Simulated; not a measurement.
Saddle point of CH6AlBrO, singlet (CH₄AlBrO ([CH3][Al]([OH])[Br]) + H₂ → CH₅AlO ([CH3][AlH][OH]) + HBr (still joined by a long Al–Br bond); bonds formed: Al1–H6, Br2–H5; bonds broken: H5–H6; bonds weakened to dative contacts: Al1–Br2), PBE0-D4/def2-TZVP structure:

Al1  (-0.259, -0.286, -0.343)
Br2  (0.122, 2.526, -0.859)
C3  (0.742, -0.539, 1.294)
O4  (-1.934, -0.546, -0.383)
H5  (0.478, 1.309, -1.640)
H6  (0.495, -0.204, -1.787)
H7  (1.705, -0.022, 1.262)
H8  (0.181, -0.164, 2.154)
H9  (0.940, -1.600, 1.469)
H10  (-2.471, -0.474, -1.169)
(Å)

Energies are electronic, without zero-point energy. Barriers and step energies count from the start structure reached by relaxing down the imaginary mode; all methods use the PBE0-D4 structures, on which another method's saddle can fall below an end. Computed with an electronic-structure code (basis: def2-TZVPP, with def2-QZVPP for the basis limit); correlated methods freeze the cores. Filled d shells of the heavier atoms are correlated. The def2 sets are not built for correlating such inner shells, so the correlated values are less sure here. B3LYP uses VWN-RPA correlation. Extrapolation: Hartree–Fock as exp(−7.88 √X), correlation as X^−2.97.

| method | barrier (kJ/mol) | step energy (kJ/mol) |
| --- | --- | --- |
| SPW92 | 117.6 | 130.5 |
| PBE-D4 | ? | 137.0 |
| BLYP-D4 | 140.7 | 137.0 |
| r2SCAN-D4 | 146.5 | 145.8 |
| B97M-V | 139.2 | 127.6 |
| PBE0-D4 | 144.1 | 140.0 |
| B3LYP-D4 | 147.8 | 139.2 |
| r2SCAN0-D4 | 152.5 | 146.6 |
| BHLYP-D4 | 158.8 | 142.3 |
| CAM-B3LYP-D4 | ? | 136.8 |
| wB97X-V | 153.8 | 138.2 |
| wB97M-V | 154.6 | 139.9 |
| B2PLYP | ? | 141.7 |
| PBE-QIDH | 154.9 | 144.2 |
| RPA on PBE | 149.1 | 128.4 |
| HF | 178.6 | 144.0 |
| MP2 | 160.4 | 146.7 |
| CCSD | 156.9 | 136.8 |
| CCSD(T) | 154.2 | 137.8 |

Fill in the withheld barriers. (An estimate is asked for; the value comes from the calculation.)

The calculation gives: B2PLYP 153.7; PBE-D4 134.3; CAM-B3LYP-D4 149.5 kJ/mol. Each is the energy of the saddle less that of the start structure, by the same method.

For comparison, the barrier by CCSD(T) at an estimated basis limit (MP2 extrapolated from triple and quadruple zeta, plus CCSD(T) − MP2 in triple zeta) is 157.2 kJ/mol.

No T1 diagnostic of these runs exceeds 0.010.

Labels in which every atom is bracketed show which atoms are joined, not bond orders.

For scale, one of the runs: CCSD(T)/def2-TZVPP, 236 basis functions, launched by `dft run in.yaml --threads 8 --pin off --events-out ev --progress --plain --max-ram 19148MiB`. The run took 85 s on 8 CPU threads of an Arm Neoverse V1 (shared host), with 4.3 GiB of host memory at its peak.
